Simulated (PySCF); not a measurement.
Ligand exchange on a metal centre used in film growth or etching (Mo OH-CH3). Isolated molecules, 0 K electronic values unless said otherwise. One relaxed conformer stands for each flexible species; it need not be the lowest. In the def2 sets, heavy atoms carry core potentials. All members: neutral, multiplicity 1. Level: TPSSh-D3(BJ)/def2-TZVP // BP86-D3(BJ)/def2-SVP (PySCF), beside PBE-D3(BJ)/def2-TZVP // BP86-D3(BJ)/def2-SVP (PySCF) at the same geometries.  Orbital energies are measured against the vacuum level.

```csv
species,"HOMO, PBE (eV)","HOMO, TPSSh-D3(BJ) (eV)"
[Mo(OH)6],-7.16,-7.91
[Mo(OH)5(CH3)],-6.60,-7.24
[Mo(OH)4(CH3)2],-6.17,-6.78
[Mo(OH)2(CH3)4],-6.07,withheld
[Mo(OH)3(CH3)3],-5.99,-6.58
[Mo(OH)(CH3)5],-5.98,-6.52
[Mo(CH3)6],-5.85,-6.35
```

Fit y = a + b·x, y being the HOMO at the first level, to the 6 complete rows by least squares, with x = the PBE value in eV. Give a, b and the rms residual, and predict the withheld value.

Means of the 6 rows: x̄ = -6.2917, ȳ = -6.8967 eV. Σ(x − x̄)² = 1.2471 and Σ(x − x̄)(y − ȳ) = 1.4543, so b = 1.166 and a = ȳ − b·x̄ = 0.439 eV. The rms residual is 0.023 eV. At x = -6.07 the line gives -6.64 eV. The run for [Mo(OH)2(CH3)4] gave -6.63 eV, so the line is off by 0.01 eV, within twice the rms residual.

Codes: PySCF.
